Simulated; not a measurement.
Input (PBE0/def2-SVP):

Input:
```yaml
crystal:
  periodic: [false, false, false]
  atoms:
    - {symbol: C, position_ang: [-2.30216103, -0.14361102, -0.01517461]}
    - {symbol: C, position_ang: [-0.81955221, -0.21059360, 0.14467125]}
    - {symbol: C, position_ang: [-0.04262457, -0.98401896, 0.92325785]}
    - {symbol: C, position_ang: [1.35786221, -0.82421183, 0.86431402]}
    - {symbol: C, position_ang: [1.66925917, 0.15436180, -0.03626931]}
    - {symbol: S, position_ang: [0.26024611, 0.83179191, -0.76578990]}
    - {symbol: H, position_ang: [-2.68972312, 0.84420241, 0.24237733]}
    - {symbol: H, position_ang: [-2.77143781, -0.87445481, 0.64196590]}
    - {symbol: H, position_ang: [-2.60594004, -0.36330563, -1.04073074]}
    - {symbol: H, position_ang: [2.08039212, -1.38367695, 1.43799478]}
    - {symbol: H, position_ang: [2.64606964, 0.51700598, -0.31376392]}
basis:
  gaussian:
    orbitals: def2-SVP
hamiltonian:
  xc: {name: PBE0}
magnetization: {spin_polarized: true, initial_magnetization: 1}
```

Output:

```
Functional definition: PBE0
integrals: 0.07 GiB planned
1149 factors; integrals over basis functions are off by at most 1.6e-3 eV
mean field: 0.81 GiB planned
mean field evaluation 1: about -16072.0335 eV, gradient 4.2e1 eV
mean field evaluation 2: about -16061.1945 eV, gradient 6.1e1 eV
mean field evaluation 4: about -16081.4645 eV, gradient 6.3e0 eV
mean field evaluation 8: about -16081.9463 eV, gradient 4.3e-1 eV
mean field evaluation 16: about -16081.9485 eV, gradient 8.7e-3 eV
mean field -16081.94851767 eV, -591.0007072880 hartree, gradient 5.4e-5 eV, S^2 0.760950; 0 other end points of the search recorded, 0 dependent functions left out
reference -16081.94854272 eV, -591.0007082086 hartree; 26, 25 occupied and 87, 88 virtual orbitals, 1149 factors
Total energy: -16081.94854272 eV, -591.0007082086 hartree
```
